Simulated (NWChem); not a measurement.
System meant: AlPH6O; SMILES of its parts P.[OH][AlH2]

The following NWChem deck was run.

```
start job
memory heap 200 mb stack 900 mb global 1100 mb
geometry units angstroms noautoz
  Al    -0.620769     0.953515    -0.097303
  H     -1.319222     0.913160     1.343582
  H     -1.475006     0.844872    -1.439999
  O      0.913763     1.726940    -0.265675
  H      1.387129     2.104981     0.476669
  P      0.055548    -1.561676    -0.172208
  H      0.874767    -2.165248     0.817388
  H      0.753187    -2.019185    -1.318968
  H     -0.994132    -2.515989    -0.176031
end
basis spherical
  * library def2-svp
end
dft
  odft
  mult 2
  xc xpbe96 cpbe96
  iterations 150
  mulliken
end
task dft energy
```

End of the output:

```
 Summary of "ao basis" -> "" (spherical)
 ------------------------------------------------------------------------------
       Tag                 Description            Shells   Functions and Types
 ---------------- ------------------------------  ------  ---------------------
 *                          def2-svp                  on all atoms

  pbe96 is a nonlocal functional; adding pw91lda local functional.

                                 NWChem DFT Module
                                 -----------------

 Summary of "ao basis" -> "ao basis" (spherical)
 ------------------------------------------------------------------------------
       Tag                 Description            Shells   Functions and Types
 ---------------- ------------------------------  ------  ---------------------
 Al                         def2-svp                 8       18   4s3p1d
 H                          def2-svp                 3        5   2s1p
 O                          def2-svp                 6       14   3s2p1d
 P                          def2-svp                 8       18   4s3p1d

 Summary of "ao basis" -> "ao basis" (spherical)
 ------------------------------------------------------------------------------
       Tag                 Description            Shells   Functions and Types
 ---------------- ------------------------------  ------  ---------------------
 Al                         def2-svp                 8       18   4s3p1d
 H                          def2-svp                 3        5   2s1p
 O                          def2-svp                 6       14   3s2p1d
 P                          def2-svp                 8       18   4s3p1d

  number of electrons :                   42
  multiplicity        :                    2
 ------------------------------------------------------------------------
  no. of electrons and multiplicity not compatible                  42
 ------------------------------------------------------------------------
 ------------------------------------------------------------------------
  current input line :
    24: task dft energy
 ------------------------------------------------------------------------
 ------------------------------------------------------------------------
 There is an error in the input file
 ------------------------------------------------------------------------
 For more information see the NWChem manual at https://nwchemgit.github.io

0: no. of electrons and multiplicity not compatible:Received an Error in Communication
```

### Question
What is wrong, and how is it mended?

### Answer
The program refused the input. Cause: the multiplicity doesn't fit the number of electrons (an even count wants an odd multiplicity, and the reverse). This input runs:
```
start job
memory heap 200 mb stack 900 mb global 1100 mb
geometry units angstroms noautoz
  Al    -0.620769     0.953515    -0.097303
  H     -1.319222     0.913160     1.343582
  H     -1.475006     0.844872    -1.439999
  O      0.913763     1.726940    -0.265675
  H      1.387129     2.104981     0.476669
  P      0.055548    -1.561676    -0.172208
  H      0.874767    -2.165248     0.817388
  H      0.753187    -2.019185    -1.318968
  H     -0.994132    -2.515989    -0.176031
end
basis spherical
  * library def2-svp
end
dft
  xc xpbe96 cpbe96
  iterations 150
  mulliken
end
task dft energy
```
It converges to -662.00180 Ha (PBE/def2-SVP).
